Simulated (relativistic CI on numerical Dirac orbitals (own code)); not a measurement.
Slater and spin-orbit integrals, Th¹⁸⁺

Calculated at this level of theory: Dirac-Coulomb-Breit CI, orbitals from a KLI potential per configuration, a model potential for QED, unscaled Slater integrals (own radial code, finite nucleus).

Slater integrals F^k, G^k are unscaled and averaged over j, outside the closed core [Kr] 4d10 4f14; ζ comes from projecting the Hamiltonian with its Breit term on Σ l·s of the shell.

- 5s2.5p6.5d4: F^2(5d,5d) = 126200, F^4(5d,5d) = 87017, ζ(5d) = 27291 cm⁻¹; <r>(5d) = 0.8347, <r^2>(5d) = 0.782 (bohr units).
- 5s2.5p6.5d3.5f: F^2(5d,5d) = 126280, F^4(5d,5d) = 87061, ζ(5d) = 27501, F^2(5d,5f) = 112240, F^4(5d,5f) = 75849, G^1(5d,5f) = 138140, G^3(5d,5f) = 87867, G^5(5d,5f) = 63848, ζ(5f) = 3447.2 cm⁻¹; <r>(5d) = 0.8337, <r^2>(5d) = 0.7804, <r>(5f) = 0.9712, <r^2>(5f) = 1.068 (bohr units).
- 5s2.5p5.5d5: ζ(5p) = 277330, F^2(5d,5d) = 126320, F^4(5d,5d) = 87103, F^2(5p,5d) = 131380, G^1(5p,5d) = 162760, G^3(5p,5d) = 103760, ζ(5d) = 27484 cm⁻¹; <r>(5p) = 0.742, <r^2>(5p) = 0.6159, <r>(5d) = 0.8336, <r^2>(5d) = 0.7801 (bohr units).

(1) Give the Racah parameters of the d shell in 5s2.5p6.5d4.

In this model ζ of a weakly bound d, f or g electron outside closed shells comes out too small, for d by up to a factor of two or three and at times with the wrong sign; that of an outer p electron is too small as well.

Averages of the first 10 configurations, taken without configuration mixing, which lowers the lowest level and can move excited configurations by several eV; other configurations of the list can lie among them:

```csv
Configuration,Parity,States,Average energy above the lowest level (eV)
5s2.5p6.5d4,even,210,22.4
5s2.5p6.5d3.5f,odd,1680,137.6
5s2.5p5.5d5,odd,1512,141.0
5s2.5p6.5d3.6s,even,240,118.0
5s2.5p6.5d3.5g,even,2160,230.3
5s.5p6.5d5,even,504,241.5
5s2.5p6.5d3.6p,odd,720,155.6
5s2.5p6.5d2.5f.6s,odd,1260,234.7
5s2.5p6.5d2.6s.6p,odd,540,252.8
5s2.5p6.5d3.6d,even,1200,203.2
```

## Answers

(1) B = F²/49 − 5F⁴/441 = 1589 cm⁻¹ and C = 35F⁴/441 = 6906 cm⁻¹.

Run time: the run behind this needed 3.8 s of wall time on one thread of Arm Neoverse N1. The host was shared, so the time is rough.
